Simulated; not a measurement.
Born–Oppenheimer molecular dynamics of BrH₇Si₂ (10 atoms, charge 0, multiplicity 1). It starts at the highest image of a converged band. Of that band: A structure lower than the first end lies on the path between it and the top, so the climb from that side starts below the end, which may itself be a saddle point or a shallow side well. Neighbouring images differ by up to 2.3 eV, so the band resolves the path poorly. A vibrational analysis at the climbing image gives one clearly imaginary mode, 739i cm⁻¹: a first-order saddle point.

These are results of RKS B3LYP-D4/def2-SVP, not measurements.

```yaml
ensemble: NVE (velocity Verlet)
time_step: 0.5 fs
steps_asked: 200
starting_velocities_drawn_for: 100 K
seed: 6506
```

First frame:

```xyz
10
Properties=species:S:1:pos:R:3
Si -1.250 0.246 -0.012
Br -0.765 -2.330 -1.175
H -1.872 0.573 -1.310
H -0.893 1.560 0.634
H -1.962 -0.538 1.016
H 0.079 -0.688 -0.456
Si 1.384 0.209 0.225
H 1.324 0.148 1.707
H 2.342 -0.768 -0.347
H 1.613 1.586 -0.282
```

Q: How far do the bonds stretch over the last three quarters of this one trajectory? (Pairs bonded in most of those frames.)

A: 
```tsv
bond	mean (Å)	spread (Å)	shortest	longest
Si1–H3	1.491	0.011	1.47	1.51
Si1–H4	1.499	0.025	1.46	1.55
Si1–H5	1.493	0.028	1.45	1.54
Si1–Si7	2.382	0.112	2.23	2.56
Br2–H6	1.484	0.127	1.29	1.66
Si7–H8	1.495	0.005	1.48	1.50
Si7–H9	1.496	0.014	1.47	1.52
Si7–H10	1.496	0.028	1.45	1.54
```

Mean temperature of the second half: 1220 K. The conserved energy stayed within 0.4 meV per atom of its start (net change 0.12 meV per atom), so the integration is sound. The kinetic energy rose, since the run started high on the potential surface and went downhill. It ends in pieces (BrH + H6Si2), so much of that is their flight and rotation, not heat. A run of 0.1 ps of so small a system gives no equilibrium averages. The orbitals stay closed-shell, which can raise the energy where a bond breaks towards radicals; this wasn't checked here.

The run took 6.5 min on 2 threads of AMD EPYC 7B13 (Zen 3) (shared host), peak memory 0.26 GiB.
